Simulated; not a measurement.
Reaction (formal hydrolysis of the Sn–F bond): `[CH3][SnH]([OH])[F]` + H₂O → `[CH3][SnH]([OH])[OH]` + H–F

Program: an electronic-structure code. Geometries: PBE0-D4/def2-TZVP. ΔE: electronic, gas phase. CBS: MP2 limit from def2 TZ/QZ plus the TZ coupled-cluster correction, frozen cores. This one scheme is used for every species. Functionals use def2-TZVPP. B3LYP here is the variant with VWN-RPA as its local correlation; programs differ in this. HSE06 is defined as in plane-wave codes. Elements past krypton have def2 core potentials. For Sn outer-core shells are correlated without core-valence functions, which leaves a few kJ/mol of doubt a bond. One conformer a species, not always the lowest.

```csv
level,ΔE (kJ/mol),difference from CCSD(T)/CBS
r2SCAN-D4,42.9,6.3
B97M-V,46.2,9.6
PBE0-D4,39.4,2.8
B3LYP-D4,42.2,5.6
HSE06-D4,39.2,2.6
ωB97X-V,42.5,5.9
B2PLYP,40.3,3.7
revPBE,43.5,6.9
r2SCAN0,41.8,5.2
HSE06,40.7,4.1
BHLYP,45.2,8.6
MP2/def2-TZVPP,30.5,-6.1
CCSD/def2-TZVPP,35.3,-1.3
CCSD(T)/def2-TZVPP,33.6,-3.0
HF/CBS(def2),49.8,13.2
CCSD/CBS(def2),38.3,1.7
CCSD(T)/CBS,36.6,0
```

Largest T1 diagnostic among the species: 0.013.

At CCSD(T), def2-SVP lies +5.3 kJ/mol from the extrapolated value and def2-TZVPP −3.0 kJ/mol. In def2-TZVPP, CCSD(T) changes the Hartree–Fock value by −13.8 kJ/mol (the triples alone add −1.7 kJ/mol) and MP2 changes it by −16.9 kJ/mol.

CCSD(T)/CBS has its own doubt, a few kJ/mol and more with outer-core shells, so smaller differences from it don't rank the levels.

Wall times of runs on species here (2 to 10 atoms): PBE0-D4/def2-TZVPP single point (4 runs), 0.15 to 2.2 s each; CCSD(T)/def2-SVP single point (4 runs), 0.15 to 5.5 s each; B97M-V/def2-TZVPP single point (4 runs), 0.45 to 7.5 s each; PBE0-D4/def2-TZVP vibrational analysis (4 runs), 0.8 s to 1.7 min each. They ran on 2 to 4 threads (processor not recorded). The program was a development build.
